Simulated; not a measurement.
The aim was a calculation of C5H5, charge +1, singlet, at a GFN2-xTB geometry (a state made from the parent by changing its charge) with CCSD/STO-3G.

Input for the program:
Input:
```yaml
crystal:
  periodic: [false, false, false]
  atoms:
    - {symbol: C, position_ang: [0.50074537, 0.81819175, -0.32988210]}
    - {symbol: C, position_ang: [-0.70586189, 1.17009358, -0.08873302]}
    - {symbol: C, position_ang: [-1.00965129, -0.27913191, 0.33848979]}
    - {symbol: C, position_ang: [0.26297918, -1.10749204, 0.19311027]}
    - {symbol: C, position_ang: [1.27133515, -0.33588026, -0.26240290]}
    - {symbol: H, position_ang: [-1.35970528, 2.01262902, -0.11341136]}
    - {symbol: H, position_ang: [-1.34874892, -0.27046700, 1.37881688]}
    - {symbol: H, position_ang: [-1.80242205, -0.67186881, -0.30541626]}
    - {symbol: H, position_ang: [0.29282264, -2.15544713, 0.43482971]}
    - {symbol: H, position_ang: [2.30077447, -0.50953277, -0.49831117]}
basis:
  gaussian:
  orbitals: STO-3G
total_charge: 1
magnetization: {spin_polarized: false}
correlation: {method: ccsd}
```

Output, abridged:

```
Error: YAML parse error: error: line 15 column 11: `gaussian:` is empty; name the basis at `orbitals`, or remove the key
  --> <input>:15:11
   |
13 |     - {symbol: H, position_ang: [2.30077447, -0.50953277, -0.49831117]}
14 | basis:
15 |   gaussian:
   |           ^ `gaussian:` is empty; name the basis at `orbitals`, or remove the key
16 |   orbitals: STO-3G
17 | total_charge: 1
   |
```

Problem. Diagnose this run.

Solution. The block under gaussian lost its indent. The program stops before any SCF cycle: `Error: YAML parse error: error: line 15 column 11: 'gaussian:' is empty; name the basis at 'orbitals', or remove the key`. Mend: indent orbitals under gaussian.
```diff
   gaussian:
-  orbitals: STO-3G
+    orbitals: STO-3G
 total_charge: 1
```
The mended run converges to -189.88914 Eh.
